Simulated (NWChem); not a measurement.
Molecule: C2H5FOSi; SMILES C1O[SiH2][C@@H]1F

```xyz
10

F      0.3312     1.9038     0.3052
C      0.0167     0.8191    -0.4756
C     -1.2873     0.1107    -0.0520
O     -0.8281    -1.2113     0.2638
Si     0.8048    -0.8583    -0.0116
H      0.0258     1.1313    -1.5328
H     -2.0547     0.0680    -0.8438
H     -1.7172     0.6135     0.8321
H      1.6682    -0.8685     1.2035
H      1.4250    -1.6940    -1.0806
```
Atoms are numbered in this order, from 1.

All runs: NWChem. All runs use the structure optimised with PBE0/def2-SVP. Level: PBE0/def2-SVP with SMD (1 M gas to 1 M solution), gas-phase geometry. Reactions with the solvent are ignored.

Problem. Estimate the computed values for solvent water. Quantities: solvation free energy (kcal/mol); cavity-dispersion-structure term (kcal/mol); dipole in solution (D).

Solution. 
| Quantity | Value |
|---|---|
| solvation free energy (kcal/mol) | -2.5 |
| cavity-dispersion-structure term (kcal/mol) | 3.1 |
| dipole in solution (D) | 1.78 |
